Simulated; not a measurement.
Q: All-electron calculation, scalar-relativistic Kohn-Sham, exchange-only LDA, spin-unpolarised, spherical densities, finite nucleus; Fermi nuclear charge, rms radius of each element as measured or else 0.836 A^(1/3) + 0.57 fm. Program: a radial shooting solver on a logarithmic mesh with Libxc functionals. Response by self-consistent Sternheimer equations with the Hartree and adiabatic exchange-only LDA kernel, the relativistic mass of each level held fixed and spin-orbit coupling left out. For heavy and open-shell atoms this level of theory can miss by tens of per cent. Estimate the static dipole polarisabilities of Ac+ ([Rn] 7s2) and Ac6+ ([Hg] 6p3) and the C6 coefficients of the three pairs.

A: alpha = 100.4 and 5.184 bohr^3; C6 = 1434 (Ac+-Ac+), 146.6 (Ac+-Ac6+), 28.17 (Ac6+-Ac6+) hartree bohr^6.

Time and hardware: of two timed runs behind this, the shorter took 0.91 s of wall time and the longer 1.4 s, on one thread (processor not recorded).
